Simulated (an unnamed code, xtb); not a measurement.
System: dibromogermane, sum formula GeH₂Br₂, charge 0, multiplicity 1. SMILES: [Br][GeH2][Br]

Atoms: Br1, Ge2, Br3, H4, H5. Bonds: Br1-Ge2, Ge2-Br3, Ge2-H4, Ge2-H5.

Optimised bond lengths (Å) and angles (degrees) at several levels: GFN-FF with xtb; GFN2-xTB with xtb; PBE/def2-TZVP with the unnamed code.

| coordinate | GFN-FF | GFN2-xTB | PBE/def2-TZVP |
|---|---|---|---|
| Br1-Ge2 | 2.304 | 2.279 | (withheld) |
| Ge2-Br3 | 2.304 | 2.279 | (withheld) |
| Ge2-H4 | 1.516 | 1.513 | (withheld) |
| Br1-Ge2-Br3 | 130.3 | 109.9 | (withheld) |
| Br1-Ge2-H4 | 106.5 | 108.6 | (withheld) |

Problem. Fill in the missing entries.

Solution. 
- Br1-Ge2, PBE/def2-TZVP: 2.319
- Ge2-Br3, PBE/def2-TZVP: 2.319
- Ge2-H4, PBE/def2-TZVP: 1.541
- Br1-Ge2-Br3, PBE/def2-TZVP: 109.7
- Br1-Ge2-H4, PBE/def2-TZVP: 108.0
